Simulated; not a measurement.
Consider the substitution at a C–N bond: `B[SiH2]C(N)O` + H–F → `B[SiH2]C(O)F` + NH₃.

Computed with an electronic-structure code on PBE0-D4/def2-TZVP structures; ΔE is electronic, products minus reactants. CBS: MP2 limit from def2 TZ/QZ plus the TZ coupled-cluster correction, frozen cores. This one scheme is used for every species. Functionals use def2-TZVPP. B3LYP here is the variant with VWN-RPA as its local correlation; programs differ in this. One conformer a species, not always the lowest.

```tsv
level	ΔE (kJ/mol)	difference from CCSD(T)/CBS
PBE-D4	-19.6	-5.7
r2SCAN-D4	-25.4	-11.5
PBE0-D4	-18.0	-4.1
B3LYP-D4	-25.2	-11.3
ωB97X-V	-26.2	-12.3
ωB97M-V	-24.1	-10.2
B2PLYP	-25.4	-11.5
PBE	-23.8	-9.9
r2SCAN	-26.5	-12.6
PBE0	-21.5	-7.6
B3LYP	-31.9	-18.0
HF/def2-TZVPP	-38.2	-24.3
MP2/def2-TZVPP	-10.4	3.5
SCS-MP2/def2-TZVPP	-17.5	-3.6
CCSD/def2-TZVPP	-19.4	-5.5
CCSD(T)/def2-TZVPP	-17.3	-3.4
HF/def2-QZVPP	-37.6	-23.7
MP2/def2-QZVPP	-8.2	5.7
SCS-MP2/def2-QZVPP	-15.2	-1.3
HF/CBS(def2)	-37.5	-23.6
MP2/CBS(def2)	-7.0	6.9
CCSD/CBS(def2)	-16.0	-2.1
CCSD(T)/CBS	-13.9	0
```

Largest T1 diagnostic among the species: 0.012.

In def2-TZVPP, CCSD(T) changes the Hartree–Fock value by +20.9 kJ/mol (the triples alone add +2.1 kJ/mol) and MP2 changes it by +27.8 kJ/mol. The D4 term adds +6.7 kJ/mol with B3LYP and +3.6 kJ/mol with PBE0; it sums over pairs of atoms, weighted by their polarisabilities, and B3LYP, whose exchange is more repulsive, gets the larger term.

CCSD(T)/CBS has its own doubt, a few kJ/mol and more with outer-core shells, so smaller differences from it don't rank the levels.

Wall-clock times of runs on species here (2 to 13 atoms): B97M-V/def2-TZVPP single point (3 runs), 0.45 to 8 s each; r2SCAN-D4/def2-TZVPP single point (4 runs), 0.5 to 5.5 s each; wB97M-V/def2-TZVPP single point (4 runs), 0.55 to 13 s each; CCSD(T)/def2-TZVPP single point (4 runs), 0.25 s to 3.7 min each. They ran on 2 to 4 threads of various AMD EPYC and Arm Neoverse processors (where recorded). Some hosts were shared with other jobs. The program was a development build.
